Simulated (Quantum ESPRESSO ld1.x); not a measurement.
Valence configurations of No+ (all share [Rn]). Calculated with ld1.x of Quantum ESPRESSO 7.5: scalar-relativistic Kohn-Sham, LDA (Slater exchange, Perdew-Zunger correlation), spin-polarised, spherical densities, point nucleus; open shells are filled with parallel spins first. Energies are relative to 5f14 7s1; eigenvalues in eV for spin up.

| valence | E (eV) | moment (Bohr magnetons) | e(5f) | e(6d) | e(7p) | e(7s) |
|---|---|---|---|---|---|---|
| 5f14 7s1 | 0.000 | 1 | -13.045 | - | - | -10.408 |
| 5f14 6d0.5 7s0.5 | 1.946 | 1 | -12.641 | -6.291 | - | -10.201 |
| 5f14 6d1 | 3.903 | 1 | -12.280 | -6.082 | - | - |
| 5f13.5 7s1 7p0.5 | 4.475 | 2 | -17.156 | - | -6.489 | -11.840 |
| 5f14 7p1 | 4.931 | 1 | -14.948 | - | -6.491 | - |
| 5f13 7s2 | 5.325 | 1 | -19.551 | - | - | -11.661 |
| 5f13 6d1 7s1 | 8.011 | 3 | -18.291 | -8.148 | - | -11.573 |
| 5f13 7s1 7p1 | 10.433 | 3 | -21.358 | - | -7.320 | -13.176 |
| 5f12.5 7s1 7p1.5 | 17.966 | 4 | -25.637 | - | -8.076 | -14.451 |
| 5f12 7s2 7p1 | 21.474 | 3 | -28.365 | - | -7.814 | -14.358 |

NIST lists [Rn] 5f14 7s1 as the ground configuration; this level of theory agrees among the configurations tried. The energies are those of spherical high-spin densities, not of single terms.

Timing: 10 timed runs behind this needed 2.2 to 3.4 s of wall time each (median 2.8 s), on one thread (processor not recorded).
